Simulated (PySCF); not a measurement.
# Distorted geometries of Ce(HCOO)3

Ce(HCOO)3 (singlet in the valence; each metal's 4f electrons, 1 of them, lie in its core potential, out of spins and levels). PySCF 2.14.0, RKS PBE0, Ce lcecp-1-SVP with ECP47, O def2-SVP, C def2-SVP, H def2-SVP; non-relativistic Hamiltonian with scalar-relativistic core potentials where named; density fitting; no spin-orbit coupling. Relaxed geometry:

```xyz
13

Ce    0.0000    0.0000    0.0000
O     2.1881    0.1274    1.0932
O     2.1881   -0.1275   -1.0932
C     2.8011    0.0000    0.0000
H     3.9121    0.0000    0.0000
O    -1.2045    1.8313    1.0932
O    -0.9837    1.9587   -1.0932
C    -1.4006    2.4259    0.0000
H    -1.9561    3.3880    0.0000
O    -0.9837   -1.9587    1.0932
O    -1.2045   -1.8313   -1.0932
C    -1.4006   -2.4259    0.0000
H    -1.9561   -3.3880    0.0000
```

Order these distorted geometries by energy above the relaxed one, lowest first.
A.
```xyz
13

Ce   -0.0024   -0.0228   -0.0025
O     2.2152    0.1284    1.1132
O     2.3918   -0.0731   -0.8899
C     2.8805   -0.0185   -0.1819
H     3.7609   -0.0862    0.0004
O    -1.2243    1.8626    1.1075
O    -1.0686    1.8605   -0.9384
C    -1.5345    2.4485   -0.2025
H    -1.9228    3.4230    0.1414
O    -0.9281   -1.9326    1.0247
O    -1.1577   -1.7406   -1.1435
C    -1.3809   -2.3668   -0.0814
H    -2.0292   -3.4823    0.0529
```
B.
```xyz
13

Ce   -0.0851    0.1216   -0.0473
O     2.3225    0.1919    1.0144
O     2.1938   -0.2062   -1.0433
C     2.7863   -0.0731    0.1056
H     3.9127   -0.0984   -0.0749
O    -1.1767    1.9799    1.1884
O    -0.9441    2.0261   -1.1212
C    -1.6620    2.3517   -0.0256
H    -1.8005    3.3084   -0.0351
O    -1.1599   -1.9124    1.0878
O    -1.2716   -1.8580   -1.0046
C    -1.3564   -2.4411   -0.0665
H    -1.7588   -3.3905    0.0223
```
C.
```xyz
13

Ce    0.1800   -0.2301    0.0284
O     2.1498    0.1625    1.3938
O     2.1972    0.0106   -0.9600
C     2.7962   -0.0637   -0.0046
H     3.8477   -0.0942    0.0469
O    -1.1928    1.7288    1.0921
O    -1.0659    2.0609   -1.0209
C    -1.4726    2.5823   -0.1584
H    -2.0033    3.4331   -0.0812
O    -1.1285   -1.8806    0.8171
O    -1.1542   -1.9356   -1.1016
C    -1.2377   -2.5799    0.0129
H    -1.9158   -3.1941   -0.0644
```

B (5.74 eV), C (10.26 eV), A (19.20 eV).

Which forces (eV/Å) act in the one that lies 10.26 eV up?


```
Ce   -3.49   4.14   1.75
O     1.82  -1.87  -6.37
O    -3.55   0.14  -9.52
C     2.25   1.84  13.86
H     2.12  -0.47   0.27
O    -0.75   2.55  -3.09
O     5.71  -5.97 -15.36
C    -1.24  -2.52  16.91
H    -2.33   3.91   0.62
O     3.46  10.81  23.35
O     2.22  -1.42  -4.74
C     0.49  -1.41 -17.57
H    -6.70  -9.74  -0.12
```
Forces carry noise of the integration grid, about 0.01 to 0.03 eV/Å.

An lcecp potential fixes the number of 4f electrons, so in runs with it no electron can move into or out of that shell.

Run times: 4 timed runs behind this (inputs of 13 atoms) took 11 to 91 s of wall time each, on 4 threads of Arm Neoverse V1. The hosts were shared with other jobs.
